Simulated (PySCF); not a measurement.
# Po⁸²⁺: ionisation energy

Po⁸²⁺ 1s2 (1S) → Po⁸³⁺ 1s1 (2S), as a difference of total energies. Calculation: PySCF 2.14, in an even-tempered Gaussian basis (15 s from 280 bohr⁻², ratio 2.2; 7 p from 420 bohr⁻², ratio 2.4; 4 d from 1300 bohr⁻², ratio 2.4; 3 f from 1900 bohr⁻², ratio 2.4; 3 g from 2800 bohr⁻², ratio 2.4); no relativity, point nucleus. Correlated levels: nothing frozen; virtual orbitals above 40 to 60 times the deepest correlated orbital energy dropped. The calculations carry no spin-orbit coupling.

```csv
method,ionisation energy (eV)
UHF,94576.2
MP2 (all electrons),94577.4
SCS-MP2 (all electrons),94577.6
CCSD (all electrons),94577.4
```

The gap to the reference is mostly relativistic.

With two correlated electrons CCSD is exact in that space.

For comparison: 105064.3 ± 0.4 eV (theoretical estimate listed by NIST; NIST Atomic Spectra Database, ionization energies).
